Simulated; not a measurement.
All-electron atom: the titanium ion Ti4+ in [Ar]. Calculated with a radial shooting solver on a logarithmic mesh with Libxc functionals: non-relativistic Kohn-Sham, Tao-Mo meta-GGA, spin-polarised, spherical densities, point nucleus; meta-GGA in the generalised Kohn-Sham scheme.

Local quantities along the radius. ELF = 1/(1 + alpha^2) is the electron localisation function; alpha = (tau - tau_W)/tau_unif compares the Pauli kinetic energy density with that of the uniform gas (summed over spins).

r (bohr)    ELF    alpha
0.003672  1.000  0.01423
0.004668  1.000  0.01510
0.005934  1.000  0.01627
0.007543  1.000  0.01791
0.009513  1.000  0.02014
0.01209   0.999  0.02349
0.01537   0.999  0.02860
0.01939   0.999  0.03640
0.02465   0.998  0.04995
0.03133   0.994  0.07462
0.03983   0.985   0.1235
0.05023   0.952   0.2246
0.06386   0.824   0.4621
0.08118   0.517   0.9662
0.1024    0.287    1.576
0.1301    0.304    1.512
0.1654    0.550   0.9051
0.2103    0.778   0.5339
0.2652    0.850   0.4209
0.3372    0.780   0.5303
0.4286    0.340    1.392
0.5406    0.110    2.839
0.6872    0.451    1.104
0.8736    0.853   0.4148
1.111     0.889   0.3527
1.401     0.814   0.4781
1.78      0.530   0.9414
2.263     0.118    2.737
2.854     0.007    11.85
3.629     0.000    93.03

On this mesh the ELF has minima near r = 0.12, 0.54 bohr, which separate the shells, and maxima near 0.27 (0.85), 1.1 (0.89).

The calculation behind this took 0.11 s of wall time on one thread (processor not recorded).
